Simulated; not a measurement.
Pulling on the Ga1–Cl4 bond in ClGaH2 (SMILES [Cl][GaH2]) (multiplicity 1 held, fragments rigid). Energies count from the point at 2.166 Å.
Geometry at that point (charge 0, multiplicity 1):
```xyz
4

Ga    -0.0029    -0.2319    -0.6712
H     -1.4091    -0.3118    -1.3346
H      1.3979    -0.5822    -1.2533
Cl     0.0059     0.4754     1.3761
```

Restricted levels (R-, RO-) in cc, def2 and unpolarised 6-31G sets keep to the state of the molecule at rest. Unrestricted levels (U-) break spin symmetry where that is lower. Active spaces are followed from a long bond inwards. Levels need not reach the same state.

Cores are frozen in the correlated methods. Filled d and f shells under p-block atoms count as core.

The values were computed with Gaussian orbitals.

```tsv
level	energy at R = 6.931 Å (kJ/mol)
R-HF/def2-SVP	670.0
U-MP2/def2-SVP	___
U-SCS-MP2/def2-SVP	440.8
R-CCSD(T)/def2-SVP	67.1
R-CCSDT/def2-SVP	440.4
R-CCSDT(Q)/def2-SVP	397.0
SC-NEVPT2 on CASSCF(6,4)/def2-SVP	440.0
FIC-NEVPT4(SD) on CASSCF(6,4)/def2-SVP	437.1
FIC-MRCISD+Q on CASSCF(6,4)/def2-SVP	434.5
```

At this distance the restricted reference is a poor one and the perturbative corrections overshoot, so R-CCSD(T) (67.1 kJ/mol) and, less severely, R-CCSDT(Q) (397.0 kJ/mol) fall below the multireference levels: this is a failure of those methods, not the bond's true energy.

**Question.** Complete the blanks.

**Answer.** 
- U-MP2/def2-SVP, energy at R = 6.931 Å (kJ/mol): 449.8

Doubts at one or more of the structures used: a restricted determinant that unrestricted orbitals would lower (R-HF/def2-SVP, R-CCSD(T)/def2-SVP, R-CCSDT/def2-SVP, R-CCSDT(Q)/def2-SVP); a spin-contaminated determinant (U-MP2/def2-SVP, U-SCS-MP2/def2-SVP); other coupled-cluster roots lie near (R-CCSD(T)/def2-SVP, R-CCSDT/def2-SVP, R-CCSDT(Q)/def2-SVP); T1 above 0.05 (R-CCSD(T)/def2-SVP, R-CCSDT/def2-SVP, R-CCSDT(Q)/def2-SVP); active orbitals that take no part (SC-NEVPT2 on CASSCF(6,4)/def2-SVP, FIC-NEVPT4(SD) on CASSCF(6,4)/def2-SVP, FIC-MRCISD+Q on CASSCF(6,4)/def2-SVP).
